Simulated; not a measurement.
H, 1 electrons, occupied as 1s(up 1, down 0).

Method: non-relativistic Kohn-Sham, PBE, spin-polarised, spherical densities, point nucleus; computed with a radial shooting solver on a logarithmic mesh with Libxc functionals.

Energy parts (eV):
part                   energy
total                 -13.605
kinetic                13.465
electron-nucleus      -27.053
Hartree                 8.349
exchange-correlation   -8.367

Orbitals (lengths in bohr, moments of r in powers of bohr; <r^-3> diverges for s and p1/2; r(max) is where P^2 peaks):
| orbital | occ. | eigenvalue (eV) | <r^-3> | r(max) |
|---|---|---|---|---|
| 1s up | 1 | -7.5944 | - | 0.9828 |

The highest occupied level is 1s up at -7.594 eV. The spin density at the nucleus is 0.3288 e/bohr^3 (1s 0.3288), a Fermi contact field of 17.2 T. Summed over all electrons, <r^2> = 3.238 bohr^2, which gives a Langevin (diamagnetic) susceptibility term of -2.56 x 10^-6 cm^3/mol. Virial ratio -V/T = 2.01047.

The run behind this took 0.03 s on one thread (processor not recorded).
